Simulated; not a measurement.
Values are calculated unless marked as measured or tabulated.
All-electron atom: Rn+ in [Xe] 4f14 5d9 6s2 6p6 (not the ground configuration). Code: a radial shooting solver on a logarithmic mesh with Libxc functionals. Model: scalar-relativistic Kohn-Sham, PBEsol, spin-polarised, spherical densities, finite nucleus; open shells are filled with parallel spins first (spin-orbit coupling, left out, can overturn this in heavy ions); Fermi nuclear charge, rms radius 5.6915 fm.

Normalised radial functions P(r) = r R(r), r in bohr:

| r | 5d up | 6s down |
|---|---|---|
| 0.0006806 | 0.0000 | 0.0364 |
| 0.001065 | 0.0000 | 0.0496 |
| 0.001667 | 0.0001 | 0.0660 |
| 0.00261 | 0.0002 | 0.0844 |
| 0.004084 | 0.0007 | 0.1007 |
| 0.006393 | 0.0023 | 0.1062 |
| 0.01009 | 0.0074 | 0.0846 |
| 0.01579 | 0.0225 | 0.0192 |
| 0.02471 | 0.0635 | -0.0858 |
| 0.03867 | 0.1569 | -0.1615 |
| 0.06053 | 0.3106 | -0.0746 |
| 0.09474 | 0.4125 | 0.1676 |
| 0.1483 | 0.1752 | 0.1645 |
| 0.234 | -0.4256 | -0.2510 |
| 0.3662 | -0.4930 | -0.1352 |
| 0.5732 | 0.4388 | 0.4605 |
| 0.8971 | 1.1175 | 0.0075 |
| 1.404 | 0.7360 | -0.8329 |
| 2.198 | 0.1920 | -0.6738 |
| 3.44 | 0.0170 | -0.1767 |
| 5.427 | 0.0003 | -0.0123 |

5d up: eigenvalue -60.997 eV, 2 radial nodes at r = 0.171, 0.479 bohr, <r> = 1.06 bohr, 90 % of the charge inside 1.56 bohr. 6s down: eigenvalue -32.804 eV, 5 radial nodes at r = 0.0173, 0.0702, 0.181, 0.402, 0.900 bohr, <r> = 1.80 bohr, 90 % of the charge inside 2.58 bohr.

Timing: the calculation behind this took 0.31 s of wall time on one thread (processor not recorded).
